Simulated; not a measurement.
Results of a calculation; reference values are marked as such.
Neutral meitnerium, configuration [Rn] 5f14 6d7 7s2 (a chosen configuration; the ground configuration is not known). Code: a radial shooting solver on a logarithmic mesh with Libxc functionals. Model: scalar-relativistic Kohn-Sham, PW91, spin-polarised, spherical densities, point nucleus; open shells are filled with parallel spins first (spin-orbit coupling, left out, can overturn this in heavy ions).

Normalised radial functions P(r) = r R(r), r in bohr:

r	7p up
0.002862	0.0055
0.003386	0.0070
0.003973	0.0087
0.0047	0.0111
0.00556	0.0139
0.006577	0.0173
0.007718	0.0211
0.00913	0.0256
0.0108	0.0307
0.01278	0.0360
0.01499	0.0409
0.01774	0.0452
0.02098	0.0478
0.02482	0.0475
0.02912	0.0432
0.03445	0.0335
0.04075	0.0179
0.04782	-0.0020
0.05657	-0.0260
0.06692	-0.0484
0.07917	-0.0629
0.0929	-0.0629
0.1099	-0.0438
0.13	-0.0064
0.1538	0.0399
0.1805	0.0765
0.2135	0.0883
0.2525	0.0609
0.2963	0.0021
0.3506	-0.0709
0.4147	-0.1202
0.4906	-0.1158
0.5757	-0.0550
0.681	0.0467
0.8056	0.1457
0.9529	0.2004
1.118	0.1891
1.323	0.1101
1.565	-0.0183
1.851	-0.1663
2.172	-0.2988
2.57	-0.4080
3.04	-0.4741
3.567	-0.4939
4.22	-0.4751
4.992	-0.4291
5.905	-0.3646
6.929	-0.2800
8.197	-0.1856
9.697	-0.1127
11.47	-0.0631
13.46	-0.0333
15.92	-0.0153

7p up (empty): eigenvalue -1.261 eV, 5 radial nodes at r = 0.0471, 0.133, 0.298, 0.633, 1.53 bohr, <r> = 4.68 bohr, 90 % of the charge inside 7.21 bohr.

Cost: the run behind this took 0.44 s of wall time on one thread (processor not recorded).
